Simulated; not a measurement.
Reactions of `[NH2][In]([NH2])[SH]`.

Isolated molecules relaxed with PBE0-D4/def2-TZVP; ΔE leaves out vibrations. CCSD(T)/CBS adds triple-zeta CCSD(T) − MP2 to the extrapolated MP2 energy (def2 sets, frozen cores). This one scheme is used for every species, atoms too. No spin–orbit coupling; open shells (•) take unrestricted orbitals. Spin–orbit coupling would lower the free atoms: a little for S; strongly for In. def2 core potentials past Kr. For Br, In outer-core shells are correlated without core-valence functions, so the limit isn't a true one: a few kJ/mol of doubt a bond, and 10 to 20 or more in all where bonds break to atoms. Scalar relativity is left out up to krypton. Each species was taken in one conformer, which may not be the lowest.

| reaction | CCSD/CBS(def2) (kJ/mol) | MP2/CBS(def2) (kJ/mol) | CCSD(T)/CBS(def2) (kJ/mol) |
| --- | --- | --- | --- |
| `[NH2][In]([NH2])[SH]` + `[Br][InH2]` → `[NH2][In]([NH2])[Br]` + `[SH][InH2]` | -4 | -5 | -4 |
| `[NH2][In]([NH2])[SH]` + `F[SiH2]O[SiH3]` → `[NH2][In]([SH])[O][SiH3]` + `N[SiH2]F` | 16 | 14 | 14 |
| `[NH2][In]([NH2])[SH]` + `C=C(N)CBr` → `[NH2][In]([SH])[Br]` + `C=C(N)CN` | -116 | -109 | -111 |
| `[NH2][In]([NH2])[SH]` → 5 H• + In• + 2 N• + S• | 2642 | 2722 | 2697 |
| `[NH2][In]([NH2])[SH]` + `O[SiH3]` → `[NH2][In]([SH])[O][SiH3]` + NH₃ | -46 | -45 | -46 |
| `[NH2][In]([NH2])[SH]` + H–F → `[NH2][In]([F])[SH]` + NH₃ | -55 | -49 | -54 |
| `[NH2][In]([NH2])[SH]` + `CS[SiH2][SiH3]` → `[NH2][InH][NH2]` + `[SiH3][SiH2]SCS` | 141 | 140 | 138 |
| `[NH2][In]([NH2])[SH]` + H₂ → `[NH2][InH][NH2]` + H₂S | 65 | 81 | 70 |
| `[NH2][In]([NH2])[SH]` + CH₃OH → `C[O][In]([NH2])[SH]` + NH₃ | -17 | -19 | -19 |
| `[NH2][In]([NH2])[SH]` + `C[O][Al]([Cl])[O]C` → `C[O][In]([NH2])[SH]` + `C[O][Al]([NH2])[Cl]` | 21 | 20 | 19 |

Largest T1 diagnostic: 0.015, for `[NH2][In]([F])[SH]`.

Wall-clock times of runs on species here (2 to 13 atoms): PBE0-D4/def2-TZVP relaxation (23 runs), 0.15 s to 4 min each on 2 to 4 threads, plus one NVIDIA H100 GPU for 2 of the runs; PBE0-D4/def2-TZVP vibrational analysis (18 runs), 0.15 s to 6.7 min each on 2 to 4 threads. They ran on various AMD EPYC, Arm Neoverse and Intel Xeon processors (where recorded). Some hosts and some GPUs were shared, and the program was a development build.
